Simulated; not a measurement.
`CC[SiH2]C=S` + H₂O → `O[SiH2]C=S` + `CC`  (formal hydrolysis of the Si–C bond)

Computed with an electronic-structure code on PBE0-D4/def2-TZVP structures; ΔE is electronic, products minus reactants. CBS: MP2 limit from def2 TZ/QZ plus the TZ coupled-cluster correction, frozen cores. This one scheme is used for every species. Functionals use def2-TZVPP. B3LYP here is the variant with VWN-RPA as its local correlation; programs differ in this. Each species was taken in one conformer, which may not be the lowest.

Question: Is it downhill or uphill in electronic energy at CCSD(T)/CBS, and by how much? (Best estimate.)

Answer: Computed: Downhill: ΔE = -100.5 kJ/mol.

Question: What do these levels give: r2SCAN-D4, PBE0-D4, B3LYP-D4, r2SCAN0-D4, ωB97M-V, PBE-QIDH, PBE, revPBE, r2SCAN, LC-ωPBE, HF/def2-SVP, HF/def2-TZVPP? (Best estimate.)

Answer: The calculation gave: r2SCAN-D4 -108.1, PBE0-D4 -98.2, B3LYP-D4 -106.3, r2SCAN0-D4 -107.3, ωB97M-V -104.1, PBE-QIDH -104.4, PBE -102.7, revPBE -103.6, r2SCAN -110.2, LC-ωPBE -105.4, HF/def2-SVP -115.1, HF/def2-TZVPP -125.4 kJ/mol.

Largest T1 diagnostic among the species: 0.015.

From BLYP to BHLYP (50 % exact exchange), in def2-TZVPP and without D4, ΔE moves by −3.5 kJ/mol. Leaving LDA and LC-ωPBE aside and taking each functional with its dispersion term where it has one, the values, not all of them listed here, spread over 18.8 kJ/mol, from B2PLYP to revPBE-D4.

Wall-clock times of runs on species here (3 to 13 atoms): revPBE-D4/def2-TZVPP single point (4 runs), 0.2 to 3.2 s each; B3LYP-D4/def2-TZVPP single point (4 runs), 0.25 to 7.5 s each; B97M-V/def2-TZVPP single point (4 runs), 0.55 to 12 s each; PBE0-D4/def2-TZVP vibrational analysis (4 runs), 0.8 s to 4.1 min each. They ran on 2 to 4 threads of Arm Neoverse V1 (where recorded). Some hosts were shared, so the times are rough. The program was a development build.
